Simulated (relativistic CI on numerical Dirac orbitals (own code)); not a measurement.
## One change at a time: Am XCV

Base calculation: Dirac-Coulomb-Breit CI, separate exchange-only KLI orbitals for each configuration, model QED.

Configurations in the expansion: 1s, 2s, 2p, 3s, 3p, 3d, 4s, 4p, 4d, 4f, 5s, 5p, 5d, 5f, 5g, 6s, 6p, 6d. Levels of other configurations are missing.

Variants: (1) QED terms removed; (2) non-relativistic limit. Shifts of the energy above 1s ²S1/2, in eV, for the lowest level and the first level of each name with at least 55 % of one term (blank where a level changes its place among those of its configuration and J or its character, or is not in the variant):

```
    Level    Base  Δ(1)    Δ(2)
 1s ²S1/2       0     0       0
2p ²P°1/2  105152  +284  -13077
 2s ²S1/2  105243  +239  -13166
2p ²P°3/2  110487  +284  -18411
3p ²P°1/2  126337  +294  -17208
 3s ²S1/2  126364  +280  -17234
 3d ²D3/2  127925  +297  -18796
3p ²P°3/2  127929  +294  -18799
 3d ²D5/2  128324  +296  -19194
4p ²P°1/2  133510  +296  -18412
 4s ²S1/2  133522  +290  -18423
 4d ²D3/2  134171  +297  -19073
4p ²P°3/2  134173  +296  -19074
4f ²F°5/2  134340  +297  -19242
 4d ²D5/2  134341  +297  -19242
4f ²F°7/2  134421  +297  -19322
5p ²P°1/2  136732  +297  -18871
 5s ²S1/2  136738  +294  -18876
 5d ²D3/2  137066  +297  -19204
5p ²P°3/2  137067  +296  -19205
5f ²F°5/2  137153  +297  -19291
 5d ²D5/2  137153  +297  -19291
```

Timing: 3 timed runs behind this took 0.21 to 1.2 s of wall time each, on one thread (processor not recorded).
